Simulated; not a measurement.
Q: Name a neutral molecule of B, C, Cl, F, Si and H with ideal-gas entropy at 298 K and 1 bar (rigid rotor, harmonic PBE0-D4/def2-TZVP) between 371 and 387 J/(mol·K) and HOMO energy (PBE0/def2-TZVPP) between -7.40 and -7.10 eV (PBE0-D4/def2-TZVP geometry).

A: `FC1(Cl)[SiH2]B1[SiH3]` (384 J/(mol·K), -7.27 eV). Other molecules can fit too; these were computed, each in one conformer that needn't be the lowest.

Wall-clock time of a run on this molecule: PBE0-D4/def2-TZVP vibrational analysis, 3.2 min. It ran on 4 threads of virtual AMD Turin. Shared host; development build.
